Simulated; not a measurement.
One composition, many first guesses: F2H2O2Si2. Multiplicity 1 throughout.

The numbers are results of PBE0/def2-TZVP, restricted, not measurements.

```
                   start  first stationary point  final structure  point group  ΔE (kcal/mol)
-  ---------------------  ----------------------  ---------------  -----------  -------------
A  O[Si@@]1(F)O[Si@@H]1F                 minimum       same bonds           C1            0.0
B    O[Si@@H]1O[Si]1(F)F                 minimum       same bonds           C1            0.6
C    O=[Si](F)[Si@H](O)F       very flat minimum       same bonds           C1           23.5
```

ΔE is the electronic energy of the final structure above the lowest one found. Bonds are judged by distance (1.2 times the sum of covalent radii, 1.32 for bridging hydrogen, 1.5 where pieces are held stiffly; atoms across a flat four-ring of two O, N, S or halogen bridges, and doubly bridged s-block atoms, are not joined). An optimiser finds the nearest stationary point, so a lower structure may exist. Each isomer stands in the conformation that its start led to.
